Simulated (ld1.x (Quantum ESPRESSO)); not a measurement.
americium (Am): one change to an ultrasoft potential, before and after

ld1.x (Quantum ESPRESSO) 7.5 input, shortened:

```
&input
   title='Am', zed=95., rel=1, dft='PBE', iswitch=3,
   config='[Rn] 5f7 6d0 7s2 7p0'
 /
 &inputp
   pseudotype=3, tm=.true., lloc=-2, rcloc=1.60,
   nlcc=.true., new_core_ps=.true., rcore=1.10,
   which_augfun='PSQ', rmatch_augfun=1.15
 /
8
6S  1  0   2.00   0.00  1.80  2.45  0.0
7S  2  0   2.00   0.00  1.80  2.45  0.0
6P  2  1   6.00   0.00  2.30  2.65  0.0
7P  3  1   0.00   0.00  2.30  2.65  0.0
6D  3  2   0.00   0.00  2.25  2.90  0.0
6D  3  2   0.00   1.80  2.25  2.90  0.0
5F  4  3   7.00   0.00  1.20  1.40  0.0
5F  4  3   0.00   0.80  1.20  1.40  0.0
 &test
   configts(1)='5f7 6s2 6p6 6d0 7s2 7p0'
 /
```

All-electron outer shells of the reference configuration (PBE, scalar-relativistic, ld1.x):

| shell | level (eV) | outermost node (bohr) | outermost maximum (bohr) |
| --- | --- | --- | --- |
| 5p | -232.76 | 0.39 | 0.67 |
| 5d | -111.16 | 0.41 | 0.75 |
| 6s | -50.82 | 0.73 | 1.26 |
| 6p | -22.86 | 0.83 | 1.52 |
| 7s | -3.88 | 1.66 | 3.43 |
| 5f | -2.53 | 0.41 | 0.96 |
| 6d | -1.18 | 1.01 | 2.45 |
| 7p | -0.94 | 2.15 | 5.12 |

Change: reference 5f7 6s2 6p6 6d1 7s1 7p0.

Cutoffs: the cutoffs (Ry, on a coarse ladder) from which the occupation-weighted sum of valence levels, in a spherical-Bessel basis at the reference potential, stays within 10 and 1 mRy of its value at 400 Ry; they do not see the model core or the augmentation charge, which bear on the density cutoff. Errors are all-electron minus pseudo energies relative to the spin-unpolarised reference configuration.

Task: What does the change do?

Result: The potential gets neither clearly harder nor softer (90 Ry and 140 Ry → 90 Ry and 140 Ry); neither file shows a bound ghost.

```tsv
quantity	base	changed
cutoff, loose	90 Ry	90 Ry
cutoff, tight	140 Ry	140 Ry
bound ghosts	none	none
largest error over its own tests, meV	-115	-35
s: phases at 3.17 bohr within 0.05 rad from the reference energy up to (Ry; the scan ends near 5)	2.2	2.3
p: phases at 3.17 bohr within 0.05 rad from the reference energy up to (Ry; the scan ends near 5)	to the end of the scan	to the end of the scan
d: phases at 3.17 bohr within 0.05 rad from the reference energy up to (Ry; the scan ends near 5)	to the end of the scan	to the end of the scan
f: phases at 3.17 bohr within 0.05 rad from the reference energy up to (Ry; the scan ends near 5)	to the end of the scan	to the end of the scan
lowest overlap eigenvalue by channel	s 0.09, p 0.02, d 0.16, f 0.86	s 0.09, p 0.02, d 0.17, f 0.85
```

Cost: of two timed runs behind this, the shorter needed 3.2 s of wall time and the longer 5.2 s, on one thread (processor not recorded).
